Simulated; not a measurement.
Question: Name a neutral molecule of C, O, Si and H with HOMO energy (PBE/def2-TZVPP) between -5.60 and -5.30 eV and size of the dipole moment (PBE/def2-TZVPP) between 2.35 and 2.65 D (PBE0-D4/def2-TZVP geometry).

Answer: `O=C1CC[SiH2]1` (-5.33 eV, 2.60 D). Other molecules can fit too; these were computed, each in one conformer that needn't be the lowest.

Wall time of a run on this molecule: PBE0-D4/def2-TZVP vibrational analysis, 2.2 min. It ran on 4 threads of virtual AMD Turin. Shared host; development build.
